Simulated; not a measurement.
Rf+, configuration [Rn] 5f13.5 6d1 7s2 7p0.5 (fractional occupations, a model configuration).

All-electron calculation, scalar-relativistic Kohn-Sham, LDA (Slater exchange, Perdew-Wang correlation), spin-polarised, spherical densities, point nucleus; open shells are filled with parallel spins first (spin-orbit coupling, left out, can overturn this in heavy ions). Program: a radial shooting solver on a logarithmic mesh with Libxc functionals.

Energy parts (hartree):
part                        energy
total                  -38505.6793
kinetic                 48565.8720
electron-nucleus      -100481.2263
Hartree                 13984.3701
exchange-correlation     -574.6951

Orbitals (lengths in bohr, moments of r in powers of bohr):
orbital  occ.  eigenvalue (hartree)   <1/r>      <r^2>
1s up       1             -5814.282   158.2  0.0001799
1s down     1             -5814.282   158.2  0.0001799
2s up       1             -1142.976   37.26   0.002646
2s down     1             -1142.975   37.26   0.002646
2p up       3             -897.3166   28.35   0.002578
2p down     3             -897.3156   28.35   0.002578
3s up       1             -299.7920   13.48    0.01707
3s down     1             -299.7885   13.48    0.01707
3p up       3             -233.5353   11.04    0.01951
3p down     3             -233.5315   11.04    0.01951
3d up       5             -187.5127   10.07    0.01646
3d down     5             -187.5093   10.07    0.01646
4s up       1             -82.04217   5.903    0.07693
4s down     1             -82.03917   5.903    0.07693
4p up       3             -60.56443   4.960    0.09400
4p down     3             -60.56161   4.960    0.09400
4d up       5             -43.03637   4.464     0.1014
4d down     5             -43.03323   4.464     0.1014
4f up       7             -25.76249   4.122    0.09412
4f down     7             -25.75849   4.122    0.09411
5s up       1             -19.85195   2.761     0.3067
5s down     1             -19.84141   2.761     0.3066
5p up       3             -12.86108   2.307     0.4033
5p down     3             -12.84872   2.307     0.4032
5d up       5              -6.72327   1.947     0.5362
5d down     5              -6.70974   1.947     0.5360
5f up       7              -1.12691   1.421      1.033
5f down   6.5              -1.11097   1.423      1.029
6s up       1              -3.32966   1.184      1.429
6s down     1              -3.31241   1.185      1.427
6p up       3              -1.67200  0.9029      2.321
6p down     3              -1.65097  0.9046      2.313
6d up       1              -0.43520  0.5549      6.141
6d down     0              -0.40966  0.5546      6.195
7s up       1              -0.52732  0.4325      9.448
7s down     1              -0.50194  0.4300      9.580
7p up     0.5              -0.27373  0.3073      18.27
7p down     0              -0.25465  0.3009      19.07

The highest occupied level is 7p up at -7.449 eV. The configuration is held as typed, so some empty levels lie below it. The density falls to 0.001 e/bohr^3 at r = 4.72 bohr.

The calculation behind this took 0.4 s on one thread (processor not recorded).
